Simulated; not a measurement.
Reactions of ClF2H2NSi, SMILES `N[Si](F)(F)Cl`.

Gas-phase electronic energies from the program, PBE0-D4/def2-TZVP geometries. CCSD(T)/CBS adds triple-zeta CCSD(T) − MP2 to the extrapolated MP2 energy (def2 sets, frozen cores). Small cases extrapolate CCSD(T) itself. Double bonds are as drawn, so ΔE can hold a change between cis and trans. Functionals use def2-TZVPP. Open shells (•) are unrestricted, without spin–orbit coupling. Spin–orbit coupling would lower the free atoms: a little for Cl, F. For Ga outer-core shells are correlated without core-valence functions, so the limit isn't a true one: a few kJ/mol of doubt a bond, and 10 to 20 or more in all where bonds break to atoms. Scalar relativity is left out up to krypton. Each species was taken in one conformer, which may not be the lowest.

```
                                                                       reaction  CCSD/CBS(def2) (kJ/mol)  ωB97M-V (kJ/mol)  HF/CBS(def2) (kJ/mol)  CCSD(T)/CBS(def2) (kJ/mol)
                       `N[Si](F)(F)Cl` + `ClB1CC1` → `N[SiH](F)F` + `ClB1CC1Cl`                      171               172                    176                         169
                            `N[Si](F)(F)Cl` + `COCN` → `CO[Si](N)(F)Cl` + `NCF`                       32                28                     27                          33
                                           `N[Si](F)(F)Cl` → F• + `N[Si](F)Cl`•                      681               682                    527                         689
                       `N[Si](F)(F)Cl` + `[SiH3]`• → `[NH][Si](F)(F)Cl`• + SiH₄                      104               102                     64                         108
                    `N[Si](F)(F)Cl` + `F[SiH2]F` → `N[Si](F)(F)F` + `F[SiH2]Cl`                       -9                -7                    -12                          -8
            `N[Si](F)(F)Cl` + `C/N=C(/O)C#N` → `N#C[Si](F)(F)Cl` + `C/N=C(\N)O`                       37                34                     30                          39
`N[Si](F)(F)Cl` + `C[O][Ga]([OH])[Cl]` → `CO[Si](N)(F)F` + `[OH][Ga]([Cl])[Cl]`                      -81               -81                    -99                         -78
                                 `N[Si](F)(F)Cl` + HCl → `N[Si](F)(Cl)Cl` + H–F                       53                51                     71                          50
                                           `N[Si](F)(F)Cl` → Cl• + `N[Si](F)F`•                      497               511                    388                         506
                                      `N[Si](F)(F)Cl` + H₂ → `N[SiH](F)F` + HCl                       78                82                     66                          82
```

Largest T1 diagnostic: 0.015, for `[SiH3]`•.

Extrapolated directly: `N[Si](F)(F)Cl` + `F[SiH2]F` → `N[Si](F)(F)F` + `F[SiH2]Cl`; `N[Si](F)(F)Cl` → Cl• + `N[Si](F)F`•; `N[Si](F)(F)Cl` + H₂ → `N[SiH](F)F` + HCl.

Wall-clock times of runs on species here (2 to 11 atoms): PBE0-D4/def2-TZVPP single point (25 runs), 0.05 to 8.5 s each on 2 to 4 threads; B97M-V/def2-TZVPP single point (22 runs), 0.15 to 17 s each on 2 to 4 threads; wB97M-V/def2-TZVPP single point (25 runs), 0.15 to 74 s each on 2 to 4 threads; CCSD(T)/def2-TZVPP single point (25 runs), 0.1 s to 5.8 min each on 2 to 4 threads, plus one NVIDIA H100 GPU for 6 of the runs; PBE0-D4/def2-TZVP relaxation (25 runs), 0.15 s to 1.7 min each on 2 to 4 threads, plus one NVIDIA H100 GPU for one of the runs; PBE0-D4/def2-TZVP vibrational analysis (21 runs), 0.15 s to 2.9 min each on 2 to 4 threads. They ran on various AMD EPYC, Arm Neoverse and Intel Xeon processors (where recorded). Some hosts and some GPUs were shared, so the times are rough. The program was a development build.
